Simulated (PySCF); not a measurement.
The multiplicity was assumed; other spin states weren't computed. def2 core potentials replace the inner electrons of Bi.

Cartesian coordinates (Å):
```xyz
10

Bi     1.3421     1.3374     1.3313
Bi     1.3318    -1.3384    -1.3407
Bi    -1.3411     1.3365    -1.3332
Bi    -1.3327    -1.3355     1.3426
O      2.2421    -0.0008    -0.0079
O      0.0008     2.2421    -0.0016
O      0.0079     0.0016     2.2421
O     -2.2421     0.0008     0.0079
O     -0.0008    -2.2421     0.0016
O     -0.0079    -0.0016    -2.2421
```
Charge 0, spin multiplicity 1.

Give the HOMO, HOMO–LUMO gap and total energy at the level PBE-D3(BJ)/def2-SVP // B3LYP-D3(BJ)/def2-SVP in PySCF.


| Property | Result |
|---|---|
| HOMO | -5.80 eV |
| HOMO–LUMO gap | 3.80 eV |
| total energy | -1309.3823 Ha |
